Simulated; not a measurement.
C2+, configuration 1s1.5 2s2 3s0.5 (fractional occupations, a model configuration). Method: Dirac Kohn-Sham, OLYP, spin-unpolarised, spherical densities, point nucleus; computed with a radial shooting solver on a logarithmic mesh with Libxc functionals.

Normalised radial functions P(r) = r R(r) (large component), r in bohr:

```
   r/bohr * 2s1/2, o 3s1/2 (the largest magnitude, 0.942, reaches the edge; | marks zero, & curves that meet)
  0.01665                             |o *
  0.02349                             | o  *
  0.03314                             |  o  *
  0.04674                             |  o    *
  0.06593                             |   o     *
    0.093                             |    o      *
   0.1312                             |    o      *
   0.1851                             |    o     *
    0.261                             |  o   *
   0.3653                            o*
   0.5152                  *     o    |
   0.7268       *            o        |
    1.025  *                 o        |
    1.446      *                    o |
     2.04                *            |        o
    2.877                         *   |                o
    4.059                            *|              o
    5.725                             *      o
    8.076                             * o
    11.39                             &
```

2s1/2: eigenvalue -47.663 eV, 1 radial node at r = 0.360 bohr, <r> = 1.26 bohr, 90 % of the charge inside 1.95 bohr. 3s1/2: eigenvalue -14.174 eV, 2 radial nodes at r = 0.349, 1.54 bohr, <r> = 3.52 bohr, 90 % of the charge inside 5.15 bohr.

Cost: the run behind this took 0.05 s of wall time on one thread of Arm Neoverse N1. The host was shared with other jobs, which can slow a run.
